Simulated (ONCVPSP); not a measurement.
# curium (Cm): ONCV pseudisation with LDA (Perdew-Wang 92), scalar-relativistic reference atom.

Input for ONCVPSP 4.0.1:

```
# ATOM AND REFERENCE CONFIGURATION
# atsym  z   nc   nv     iexc    psfile
  Cm 96.00   13    5  -001012      upf
#
#   n    l    f
    1    0    2.00
    2    0    2.00
    2    1    6.00
    3    0    2.00
    3    1    6.00
    3    2   10.00
    4    0    2.00
    4    1    6.00
    4    2   10.00
    4    3   14.00
    5    0    2.00
    5    1    6.00
    5    2   10.00
    5    3    7.00
    6    0    2.00
    6    1    6.00
    6    2    1.00
    7    0    2.00
#
# PSEUDOPOTENTIAL AND OPTIMIZATION
# lmax
    3
#
#   l,   rc,      ep,       ncon, nbas, qcut
    0    1.85    0.00    4    8    4.90
    1    2.65    0.00    4    8    6.20
    2    2.45    0.00    4    7    3.50
    3    1.25    0.00    5   10   16.40
#
# LOCAL POTENTIAL
# lloc, lpopt,  rc(5),   dvloc0
    4    3    0.80    0.00
#
# VANDERBILT-KLEINMAN-BYLANDER PROJECTORs
# l, nproj, debl
    0    3    2.90
    1    3    2.60
    2    2    0.90
    3    3    3.40
#
# MODEL CORE CHARGE
# icmod, fcfact, rcfact
    3    5.75    1.70
#
# LOG DERIVATIVE ANALYSIS
# epsh1, epsh2, depsh
   -4.00    5.00    0.02
#
# OUTPUT GRID
# rlmax, drl
    6.00    0.01
#
# TEST CONFIGURATIONS
# ncnf
    4
# nvcnf
#   n    l    f
    5
    5    3    7.00
    6    0    2.00
    6    1    6.00
    6    2    1.00
    7    0    1.00
#
    5
    5    3    7.00
    6    0    2.00
    6    1    6.00
    6    2    1.00
    7    0    0.00
#
    5
    5    3    7.00
    6    0    2.00
    6    1    6.00
    6    2    0.00
    7    0    0.00
#
    5
    5    3    7.00
    6    0    2.00
    6    1    6.00
    6    2    0.00
    7    0    2.00
#
```

Command:

```bash
oncvpsp.x < Cm.dat > Cm.out
```

Output (shortened: citation, most of the input echo, consistency checks and plot data are left out):

```
ONCVPSP  (Optimized Norm-Conservinng Vanderbilt PSeudopotential)
scalar-relativistic version 4.0.1

#   n    l    f        energy (Ha)
    1    0    2.00    -4.7366674E+03
    2    0    2.00    -9.0048388E+02
    2    1    6.00    -7.3572766E+02
    3    0    2.00    -2.3055024E+02
    3    1    6.00    -1.8532851E+02
    3    2   10.00    -1.4883837E+02
    4    0    2.00    -6.0276262E+01
    4    1    6.00    -4.5542826E+01
    4    2   10.00    -3.1678223E+01
    4    3   14.00    -1.7296084E+01
    5    0    2.00    -1.3761167E+01
    5    1    6.00    -9.0925396E+00
    5    2   10.00    -4.4477379E+00
    5    3    7.00    -2.5438686E-01
    6    0    2.00    -2.0683493E+00
    6    1    6.00    -9.5928847E-01
    6    2    1.00    -7.9990890E-02
    7    0    2.00    -1.7289390E-01

Reference configufation results
  iterations    32
  all-electron total energy (Ha)   -3.12103756D+04

Begin loop to  construct optimized pseudo wave functions
and semi-local pseudopoentials for all angular momenta

   Wellstate for l =  0  n =  8
     eigenvalue =   2.7271
     asymptotic potential =   3.2271
     half-point radius =  2.8965

Calculating optimized projector #   1

 for l=   0

    Fraction of norm inside rc  0.882577
    Optimizing pswf for qcut=   4.90 a_B^-1,  ecut=  11.99 Ha
    Residual kinetic energy error=  1.18D-03 Ha

    Energy error per electron        Cutoff
         Ha          eV             Ha
         0.01000     0.27211        9.12
         0.00100     0.02721       12.45
         0.00010     0.00272       47.26
         0.00001     0.00027       58.56

Calculating optimized projector #   2

 for l=   0

    Fraction of norm inside rc  0.046028
    Optimizing pswf for qcut=   4.90 a_B^-1,  ecut=  11.99 Ha
    Residual kinetic energy error=  4.47D-04 Ha

    Energy error per electron        Cutoff
         Ha          eV             Ha
         0.01000     0.27211        7.35
         0.00100     0.02721       11.00
         0.00010     0.00272       19.75
         0.00001     0.00027       50.48

Calculating optimized projector #   3

 for l=   0

    Fraction of norm inside rc  0.139815
    Optimizing pswf for qcut=   4.90 a_B^-1,  ecut=  11.99 Ha
    Residual kinetic energy error=  6.47D-03 Ha

    Energy error per electron        Cutoff
         Ha          eV             Ha
         0.01000     0.27211       11.48
         0.00100     0.02721       19.06
         0.00010     0.00272       39.49
         0.00001     0.00027       62.69

   Wellstate for l =  1  n =  9
     eigenvalue =   1.6407
     asymptotic potential =   2.1407
     half-point radius =  5.6879

   Wellstate for l =  1  n = 10
     eigenvalue =   4.2407
     asymptotic potential =   4.7407
     half-point radius =  4.5996

Calculating optimized projector #   1

 for l=   1

    Fraction of norm inside rc  0.939673
    Optimizing pswf for qcut=   6.19 a_B^-1,  ecut=  19.19 Ha
    Residual kinetic energy error=  1.01D-08 Ha

    Energy error per electron        Cutoff
         Ha          eV             Ha
         0.01000     0.27211        4.26
         0.00100     0.02721        6.06
         0.00010     0.00272       11.54
         0.00001     0.00027       13.93

Calculating optimized projector #   2

 for l=   1

    Fraction of norm inside rc  0.151144
    Optimizing pswf for qcut=   6.19 a_B^-1,  ecut=  19.19 Ha
    Residual kinetic energy error=  1.76D-07 Ha

    Energy error per electron        Cutoff
         Ha          eV             Ha
         0.01000     0.27211        4.63
         0.00100     0.02721       10.81
         0.00010     0.00272       13.94
         0.00001     0.00027       16.11

Calculating optimized projector #   3

 for l=   1

    Fraction of norm inside rc  0.121817
    Optimizing pswf for qcut=   6.19 a_B^-1,  ecut=  19.19 Ha
    Residual kinetic energy error=  1.52D-05 Ha

    Energy error per electron        Cutoff
         Ha          eV             Ha
         0.01000     0.27211       10.43
         0.00100     0.02721       14.86
         0.00010     0.00272       17.51
         0.00001     0.00027       20.74

   Wellstate for l =  2  n =  7
     eigenvalue =   0.8200
     asymptotic potential =   1.3200
     half-point radius =  4.2795

Calculating optimized projector #   1

 for l=   2

    Fraction of norm inside rc  0.365413
    Optimizing pswf for qcut=   3.49 a_B^-1,  ecut=   6.10 Ha
    Residual kinetic energy error=  3.45D-04 Ha

    Energy error per electron        Cutoff
         Ha          eV             Ha
         0.01000     0.27211        3.92
         0.00100     0.02721        5.42
         0.00010     0.00272        7.53
         0.00001     0.00027       14.36

Calculating optimized projector #   2

 for l=   2

    Fraction of norm inside rc  0.251816
    Optimizing pswf for qcut=   3.49 a_B^-1,  ecut=   6.10 Ha
    Residual kinetic energy error=  1.42D-03 Ha

    Energy error per electron        Cutoff
         Ha          eV             Ha
         0.01000     0.27211        4.72
         0.00100     0.02721        6.46
         0.00010     0.00272       11.04
         0.00001     0.00027       20.97

   Wellstate for l =  3  n =  7
     eigenvalue =   3.1456
     asymptotic potential =   3.6456
     half-point radius =  3.0843

   Wellstate for l =  3  n =  8
     eigenvalue =   6.5456
     asymptotic potential =   7.0456
     half-point radius =  2.8223

Calculating optimized projector #   1

 for l=   3

    Fraction of norm inside rc  0.604418
    Optimizing pswf for qcut=  16.41 a_B^-1,  ecut= 134.68 Ha
    Residual kinetic energy error=  1.63D-08 Ha

    Energy error per electron        Cutoff
         Ha          eV             Ha
         0.01000     0.27211       60.95
         0.00100     0.02721       75.76
         0.00010     0.00272       88.34
         0.00001     0.00027       98.91

Calculating optimized projector #   2

 for l=   3

    Fraction of norm inside rc  0.067312
    Optimizing pswf for qcut=  16.41 a_B^-1,  ecut= 134.68 Ha
    Residual kinetic energy error=  3.82D-08 Ha

    Energy error per electron        Cutoff
         Ha          eV             Ha
         0.01000     0.27211       57.49
         0.00100     0.02721       75.82
         0.00010     0.00272       92.23
         0.00001     0.00027      106.43

Calculating optimized projector #   3

 for l=   3

    Fraction of norm inside rc  0.060482
    Optimizing pswf for qcut=  16.41 a_B^-1,  ecut= 134.68 Ha
    Residual kinetic energy error=  6.75D-07 Ha

    Energy error per electron        Cutoff
         Ha          eV             Ha
         0.01000     0.27211       64.84
         0.00100     0.02721       85.84
         0.00010     0.00272      104.49
         0.00001     0.00027      119.55

Construct Vanderbilt / Kleinmman-Bylander projectors

B matrix Hermiticity error, ll=   0
   1   2    2.1936E-04
   1   3   -8.5463E-04
   2   3    1.8131E-04

  Orthonormal projector coefficients  3.0789E+01  6.2619E+00  1.4199E+00

B matrix Hermiticity error, ll=   1
   1   2    2.4531E-04
   1   3   -4.9271E-04
   2   3    1.6436E-04

  Orthonormal projector coefficients  1.9473E+01  2.4660E+00  3.4870E-01

B matrix Hermiticity error, ll=   2
   1   2    6.9358E-05

  Orthonormal projector coefficients  8.2161E+00  4.5403E-01

B matrix Hermiticity error, ll=   3
   1   2   -6.9460E-04
   1   3    1.1633E-03
   2   3    3.2532E-04

  Orthonormal projector coefficients  3.8107E+00  2.5269E+00  1.2839E-01

Model core correction analysis
  based on d2Exc/dn_idn_j

d2excae - all-electron derivatives

   -1.494515D-02   -1.462534D-02   -1.121306D-02   -4.041895D-03
   -2.114864D-03
   -1.462522D-02   -1.990060D-02   -1.627219D-02   -4.695628D-03
   -1.625542D-03
   -1.121292D-02   -1.627216D-02   -1.794094D-02   -8.803505D-03
   -3.772661D-03
   -4.041762D-03   -4.695612D-03   -8.803385D-03   -1.506451D-02
   -1.567365D-02
   -2.114655D-03   -1.625514D-03   -3.772343D-03   -1.567057D-02
   -2.080627D-02

d2excps - pseudofunction derivatives with no core correction

   -2.945514D-02   -2.449111D-02   -1.711459D-02   -4.801326D-03
   -2.952955D-03
   -2.449125D-02   -2.515416D-02   -1.956892D-02   -5.561519D-03
   -2.068024D-03
   -1.711468D-02   -1.956900D-02   -1.924142D-02   -9.196792D-03
   -4.054040D-03
   -4.801221D-03   -5.561540D-03   -9.196677D-03   -1.523494D-02
   -1.572328D-02
   -2.952797D-03   -2.068021D-03   -4.053725D-03   -1.572019D-02
   -2.085120D-02

rms 2nd derivative error    4.608048E-03

rmatch, rhocmatch    1.0514    9.9316

Teter function model core charge with specified parameters

d2excps - pseudofunction derivatives with core correction

   -1.419018D-02   -1.244632D-02   -9.567316D-03   -3.469908D-03
   -2.046976D-03
   -1.244631D-02   -1.335560D-02   -1.130671D-02   -3.779594D-03
   -1.331313D-03
   -9.567284D-03   -1.130669D-02   -1.244915D-02   -7.263757D-03
   -3.530792D-03
   -3.469781D-03   -3.779548D-03   -7.263554D-03   -1.440475D-02
   -1.553079D-02
   -2.046766D-03   -1.331275D-03   -3.530459D-03   -1.552770D-02
   -2.072898D-02

rms 2nd derivative error    2.413686E-03

Pseudoatom total energy  -98.032417

Diagnostic tests using Vanderbilt-Kleinman-Bylander pseudopotentials
  1 or more projectors used as specified by nproj input data

   l    rcore       rmatch      e in        delta e   norm test  slope test

   0   1.8560239   1.9123768  -2.0683493  -0.0000007   1.0001830   1.0001855
   0   1.8560239   1.9123768  -0.1728939   0.0000036   1.0000501   1.0000441
   0   1.8560239   1.9123768   2.7271061   0.0000852   1.0003772   1.0003772

   1   2.6574335   2.7381190  -0.9592885   0.0000002   1.0001029   1.0001026
   1   2.6574335   2.7381190   1.6407115   0.0000140   1.0001724   1.0001724
   1   2.6574335   2.7381190   4.2407115   0.0000591   1.0003017   1.0003017

   2   2.4586045   2.5332530  -0.0799909   0.0000011   1.0000373   1.0000481
   2   2.4586045   2.5332530   0.8200091   0.0000013   1.0001745   1.0001745

   3   1.2505954   1.2885662  -0.2543869   0.0001045   1.0002433   1.0003226
   3   1.2505954   1.2885662   3.1456131   0.0003081   1.0006743   1.0006743
   3   1.2505954   1.2885662   6.5456131   0.0008257   1.0007275   1.0007275

 Testing for bound ghosts
   n   l    E NL Schr. Eq   E Basis Diag.   E Cutoff

       0                      -12.183983    101.65  WARNING - GHOST(-)
   1   0       -2.068350       -2.068346    101.65
   2   0       -0.172890       -0.112197    101.65

       1                       -4.420784     56.24  WARNING - GHOST(-)
   2   1       -0.959288       -0.959279     56.24

       2                       -2.183371     42.54  WARNING - GHOST(-)
   3   2       -0.079990       -0.073904     42.54

   4   3       -0.254282       -0.247362    473.14

 Testing for highly-localized positive-energy ghosts
       l    <radius>/rc     E Basis Diag.   E Cutoff

       0        0.892088       13.697803    101.65  WARNING - GHOST(+)

Test configuration 0

   n   l     f        eae           eps        diff
   1   0  2.0000-4736.66744957
   2   0  2.0000 -900.48388226
   2   1  6.0000 -735.72765825
   3   0  2.0000 -230.55023761
   3   1  6.0000 -185.32850932
   3   2 10.0000 -148.83836721
   4   0  2.0000  -60.27626187
   4   1  6.0000  -45.54282625
   4   2 10.0000  -31.67822337
   4   3 14.0000  -17.29608407
   5   0  2.0000  -13.76116688
   5   1  6.0000   -9.09253961
   5   2 10.0000   -4.44773792
   5   3  7.0000   -0.25438686   -0.25428233    1.05D-04
   6   0  2.0000   -2.06834934   -2.06835004   -7.01D-07
   6   1  6.0000   -0.95928847   -0.95928825    2.25D-07
   6   2  1.0000   -0.07999089   -0.07998982    1.07D-06
   7   0  2.0000   -0.17289390   -0.17289034    3.57D-06

    Total energies and differences
      AE_ref= -3.12103756D+04  AE_tst= -3.12103756D+04  dif=  0.00D+00
      PS_ref= -9.80324165D+01  PS_tst= -9.80324165D+01  dif=  2.13D-13
      PSP excitation error= -2.13D-13

Test configuration 1

   n   l     f        eae           eps        diff
   1   0  2.0000-4736.90767035
   2   0  2.0000 -900.72309787
   2   1  6.0000 -735.96688342
   3   0  2.0000 -230.78908627
   3   1  6.0000 -185.56735734
   3   2 10.0000 -149.07718957
   4   0  2.0000  -60.51521491
   4   1  6.0000  -45.78178748
   4   2 10.0000  -31.91716935
   4   3 14.0000  -17.53498864
   5   0  2.0000  -14.00006567
   5   1  6.0000   -9.33148654
   5   2 10.0000   -4.68676251
   5   3  7.0000   -0.49315970   -0.49335188   -1.92D-04
   6   0  2.0000   -2.30790466   -2.30787276    3.19D-05
   6   1  6.0000   -1.19813417   -1.19790307    2.31D-04
   6   2  1.0000   -0.29738338   -0.29730519    7.82D-05
   7   0  1.0000   -0.37418333   -0.37423547   -5.21D-05

    Total energies and differences
      AE_ref= -3.12103756D+04  AE_tst= -3.12101045D+04  dif=  2.71D-01
      PS_ref= -9.80324165D+01  PS_tst= -9.77610462D+01  dif=  2.71D-01
      PSP excitation error= -1.79D-04

Test configuration 2

   n   l     f        eae           eps        diff
   1   0  2.0000-4737.18529059
   2   0  2.0000 -900.99924024
   2   1  6.0000 -736.24304069
   3   0  2.0000 -231.06449231
   3   1  6.0000 -185.84275868
   3   2 10.0000 -149.35257794
   4   0  2.0000  -60.79074057
   4   1  6.0000  -46.05732162
   4   2 10.0000  -32.19268033
   4   3 14.0000  -17.81042179
   5   0  2.0000  -14.27542766
   5   1  6.0000   -9.60691509
   5   2 10.0000   -4.96231652
   5   3  7.0000   -0.76787984   -0.76852019   -6.40D-04
   6   0  2.0000   -2.58394839   -2.58393594    1.24D-05
   6   1  6.0000   -1.47197761   -1.47156916    4.08D-04
   6   2  1.0000   -0.54360776   -0.54353494    7.28D-05

    Total energies and differences
      AE_ref= -3.12103756D+04  AE_tst= -3.12096216D+04  dif=  7.54D-01
      PS_ref= -9.80324165D+01  PS_tst= -9.72777843D+01  dif=  7.55D-01
      PSP excitation error= -5.62D-04

Test configuration 3

psatom: WARNING lschvkbb convergence error n,l,iter=   3   2   4
ea(ii),et,emin,emax -8.767153E-02 -9.643868E-02 -9.643868E-02 -9.643868E-02
run_config: WARNING for fully non-local PS atom, stg. 1
 WARNING no output for configuration 4

Test configuration 4

   n   l     f        eae           eps        diff
   1   0  2.0000-4736.95539464
   2   0  2.0000 -900.77287984
   2   1  6.0000 -736.01667437
   3   0  2.0000 -230.83787442
   3   1  6.0000 -185.61612855
   3   2 10.0000 -149.12621367
   4   0  2.0000  -60.56386415
   4   1  6.0000  -45.83045576
   4   2 10.0000  -31.96589214
   4   3 14.0000  -17.58361234
   5   0  2.0000  -14.04901041
   5   1  6.0000   -9.38066584
   5   2 10.0000   -4.73654648
   5   3  7.0000   -0.54258326   -0.54167290    9.10D-04
   6   0  2.0000   -2.35908708   -2.35905511    3.20D-05
   6   1  6.0000   -1.24548565   -1.24641971   -9.34D-04
   7   0  2.0000   -0.39597201   -0.39602597   -5.40D-05

    Total energies and differences
      AE_ref= -3.12103756D+04  AE_tst= -3.12101766D+04  dif=  1.99D-01
      PS_ref= -9.80324165D+01  PS_tst= -9.78329539D+01  dif=  1.99D-01
      PSP excitation error= -4.40D-04
```

Note: ghosts flagged at negative energy: s at -331.5 eV, p at -120.3 eV, d at -59.4 eV; GHOST(+) flagged for s at 372.7 eV. A true bound ghost makes a file unfit for plane-wave use.

The run took about 20 s on one core of a shared server CPU.
